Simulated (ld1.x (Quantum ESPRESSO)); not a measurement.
# Tb: TM pseudisation with PBEsol, scalar-relativistic reference atom.

| Quantity | Value |
| --- | --- |
| Element | terbium |
| Generator | ld1.x (Quantum ESPRESSO) 7.5 |
| Type | norm-conserving Troullier–Martins (Kleinman–Bylander form) |
| Functional | PBEsol |
| Relativity | scalar-relativistic |
| Frozen core | [Kr] 4d10 4f8 |
| Valence charge | 11 |
| Reference configuration | 5s2 5p6 5d1 6s2 6p0 |
| Partial waves | 5s (bound): rc 1.25 bohr; 5d (bound): rc 3.00 bohr; 5p (bound): rc 2.45 bohr |
| Local potential | the p channel |
| Core correction | Bessel-smoothed model core inside 0.60 bohr |

Occupied shells without a wave of their own: 6s. They enter only through the test configuration that unscreens the potential, and ld1.x also counts them in the model core charge.

(1) Does this generation succeed?

## Answers

(1) No. ld1.x (Quantum ESPRESSO) 7.5 stopped with "run_pseudo: Errors in PS-KS equation": the pseudo-atom solver did not find the valence states with the expected number of nodes, which is the usual sign of a ghost state. Before that it printed "Warning: n=2, l=0 expected 1 nodes, found 2".

Run time: the run behind this lasted 0.66 s of wall time on one thread (processor not recorded).
